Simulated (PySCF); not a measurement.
isobutene (C4H8), singlet, geometry from GFN2-xTB.

Input for PySCF:
```python
from pyscf import gto, scf, ci

mol = gto.M(
    atom='''
C    -0.00358310   -0.00726810    1.44953113
C    -0.00031404   -0.00063701    0.12704302
H    -0.00279626    0.90390212    2.02374365
H    -0.00718605   -0.92415062    2.01456675
C     0.00471228    1.26727735   -0.67219236
H     0.00522655    2.14004904   -0.02485143
H     0.88583506    1.30548006   -1.31233657
H    -0.87305594    1.30972549   -1.31666310
C    -0.00135772   -1.26047284   -0.68488177
H    -0.00505058   -2.13969210   -0.04633590
H    -0.87930414   -1.29223249   -1.32972503
H     0.87958687   -1.29647792   -1.32539850
''',
    basis='cc-pvdz',
    verbose=4,
    max_memory=1800,
)

mf = scf.RHF(mol)
mf.kernel()

myci = ci.CISD(mf, frozen=4)
myci.kernel()
print('E(CISD) = %.10f' % myci.e_tot)
```

What does this run give for the total energy, SCF-reference HOMO energy, nuclear repulsion energy, number of basis functions, SCF-reference Mulliken (on the basis functions themselves) charges in atom order?


The total energy is -156.6463 Eh. The SCF-reference HOMO energy comes out as -9.43 eV and the nuclear repulsion energy comes out as 120.4283 Eh. The number of basis functions comes out as 96 and the SCF-reference Mulliken (on the basis functions themselves) charges in atom order comes out as C1 0.02, C2 -0.39, H3 0.02, H4 0.02, C5 0.06, H6 0.03, H7 0.04, H8 0.04, C9 0.06, H10 0.03, H11 0.04, H12 0.04.
